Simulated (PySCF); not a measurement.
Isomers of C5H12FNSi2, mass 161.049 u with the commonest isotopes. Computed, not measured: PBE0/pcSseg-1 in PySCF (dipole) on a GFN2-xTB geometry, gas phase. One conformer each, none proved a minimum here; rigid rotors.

Question: Order these by rotational constant C, smallest first.
A. `[CH2:1]=[CH:2][C:3]1([Si@@H:4]([F:5])[NH:6][SiH3:7])[CH2:8][CH2:9]1` with C1–C2–C3–Si4 0°, C2–C3–Si4–F5 55°, C3–Si4–N6–Si7 64°
B. `[CH2:1]=[C:2]([F:3])[Si@@H:4]1[CH2:5][C@@H:6]1[N:7]([CH3:8])[SiH3:9]` with C1–C2–Si4–C5 26°, C5–C6–N7–C8 -152°
C. `[CH3:1][NH:2][SiH2:3][C:4]#[C:5][C@H:6]([F:7])[SiH2:8][CH3:9]` with C1–N2–Si3–C4 -64°, C5–C6–Si8–C9 53°
D. `[CH3:1][SiH2:2][CH2:3][C@@H:4]([CH2:5][F:6])[SiH2:7][C:8]#[N:9]` with C1–Si2–C3–C4 169°, Si2–C3–C4–C5 64°, C3–C4–C5–F6 172°, C3–C4–Si7–C8 55°
E. `[CH2:1]=[N:2][Si@@H:3]1[CH2:4][C@@H:5]([F:6])[CH2:7][C@H:8]1[SiH3:9]` with C1–N2–Si3–C4 -134°, N2–Si3–C4–C5 -100°, Si3–C4–C5–F6 -157°, C4–C5–C7–C8 53°, C5–C7–C8–Si9 -168°
F. `[CH:1]#[C:2][Si@@H:3]([F:4])[C@H:5]([SiH3:6])[CH2:7][NH:8][CH3:9]` with C2–Si3–C5–Si6 177°, Si3–C5–C7–N8 168°, C5–C7–N8–C9 -171°
G. `[CH2:1]=[CH:2][Si@@H:3]([NH:4][SiH3:5])[C:6]1([F:7])[CH2:8][CH2:9]1` with C1–C2–Si3–N4 -11°, C2–Si3–N4–Si5 151°, C2–Si3–C6–F7 168°

Answer: C (378.3 MHz), D (457.3 MHz), F (503.9 MHz), E (578.2 MHz), A (623.6 MHz), B (646.8 MHz), G (676.6 MHz).

Question: Order these by rotational constant A, largest first.
A. `[CH:1]#[C:2][Si@@H:3]([F:4])[C@H:5]([SiH3:6])[CH2:7][NH:8][CH3:9]` with C2–Si3–C5–Si6 177°, Si3–C5–C7–N8 168°, C5–C7–N8–C9 -171°
B. `[CH2:1]=[N:2][Si@@H:3]1[CH2:4][C@@H:5]([F:6])[CH2:7][C@H:8]1[SiH3:9]` with C1–N2–Si3–C4 -134°, N2–Si3–C4–C5 -100°, Si3–C4–C5–F6 -157°, C4–C5–C7–C8 53°, C5–C7–C8–Si9 -168°
C. `[CH3:1][NH:2][SiH2:3][C:4]#[C:5][C@H:6]([F:7])[SiH2:8][CH3:9]` with C1–N2–Si3–C4 -64°, C5–C6–Si8–C9 53°
D. `[CH2:1]=[CH:2][C:3]1([Si@@H:4]([F:5])[NH:6][SiH3:7])[CH2:8][CH2:9]1` with C1–C2–C3–Si4 0°, C2–C3–Si4–F5 55°, C3–Si4–N6–Si7 64°

Answer: C (2208 MHz), D (1789 MHz), A (1496 MHz), B (1179 MHz).

Question: Order these by out-of-plane moment Σ m c² = (Ia + Ib − Ic)/2, largest first.
A. `[CH3:1][SiH2:2][CH2:3][C@@H:4]([CH2:5][F:6])[SiH2:7][C:8]#[N:9]` with C1–Si2–C3–C4 169°, Si2–C3–C4–C5 64°, C3–C4–C5–F6 172°, C3–C4–Si7–C8 55°
B. `[CH2:1]=[N:2][Si@@H:3]1[CH2:4][C@@H:5]([F:6])[CH2:7][C@H:8]1[SiH3:9]` with C1–N2–Si3–C4 -134°, N2–Si3–C4–C5 -100°, Si3–C4–C5–F6 -157°, C4–C5–C7–C8 53°, C5–C7–C8–Si9 -168°
C. `[CH2:1]=[CH:2][Si@@H:3]([NH:4][SiH3:5])[C:6]1([F:7])[CH2:8][CH2:9]1` with C1–C2–Si3–N4 -11°, C2–Si3–N4–Si5 151°, C2–Si3–C6–F7 168°
D. `[CH2:1]=[C:2]([F:3])[Si@@H:4]1[CH2:5][C@@H:6]1[N:7]([CH3:8])[SiH3:9]` with C1–C2–Si4–C5 26°, C5–C6–N7–C8 -152°
E. `[CH:1]#[C:2][Si@@H:3]([F:4])[C@H:5]([SiH3:6])[CH2:7][NH:8][CH3:9]` with C2–Si3–C5–Si6 177°, Si3–C5–C7–N8 168°, C5–C7–N8–C9 -171°
F. `[CH2:1]=[CH:2][C:3]1([Si@@H:4]([F:5])[NH:6][SiH3:7])[CH2:8][CH2:9]1` with C1–C2–C3–Si4 0°, C2–C3–Si4–F5 55°, C3–Si4–N6–Si7 64°
G. `[CH3:1][NH:2][SiH2:3][C:4]#[C:5][C@H:6]([F:7])[SiH2:8][CH3:9]` with C1–N2–Si3–C4 -64°, C5–C6–Si8–C9 53°

Answer: D (107.10 u·Å²), C (76.81 u·Å²), G (58.47 u·Å²), F (45.49 u·Å²), B (39.54 u·Å²), A (27.03 u·Å²), E (24.42 u·Å²).

| SMILES | point group | Ia (u·Å²) | Ib (u·Å²) | Ic (u·Å²) | κ | μa (D) | μb (D) | μc (D) |
| --- | --- | --- | --- | --- | --- | --- | --- | --- |
| C=N[Si@@H]1C[C@@H](F)C[C@H]1[SiH3] | C1 | 428.77 | 524.36 | 874.04 | 0.28 | 2.93 | 0.60 | 0.17 |
| C#C[Si@@H](F)[C@H]([SiH3])CNC | C1 | 337.80 | 713.97 | 1002.93 | -0.59 | 1.68 | 3.49 | 0.36 |
| C[SiH2]C[C@@H](CF)[SiH2]C#N | C1 | 431.48 | 727.64 | 1105.05 | -0.34 | 2.30 | 2.17 | 1.38 |
| CN[SiH2]C#C[C@H](F)[SiH2]C | C1 | 228.91 | 1223.82 | 1335.78 | -0.96 | 0.21 | 0.17 | 0.86 |
| C=CC1([Si@@H](F)N[SiH3])CC1 | C1 | 282.54 | 618.81 | 810.37 | -0.67 | 0.93 | 1.51 | 0.01 |
| C=C[Si@@H](N[SiH3])C1(F)CC1 | C1 | 424.79 | 475.78 | 746.94 | 0.50 | 1.13 | 1.83 | 0.94 |
| C=C(F)[Si@@H]1C[C@@H]1N(C)[SiH3] | C1 | 278.18 | 717.32 | 781.30 | -0.90 | 1.28 | 0.31 | 0.24 |

Time and hardware: 7 timed runs behind this (PBE0/pcSseg-1 NMR shielding; inputs of 21 atoms) took 60 s to 1.8 min of wall time each (median 86 s), on one thread of various AMD EPYC and Arm Neoverse processors. The hosts were shared with other jobs.
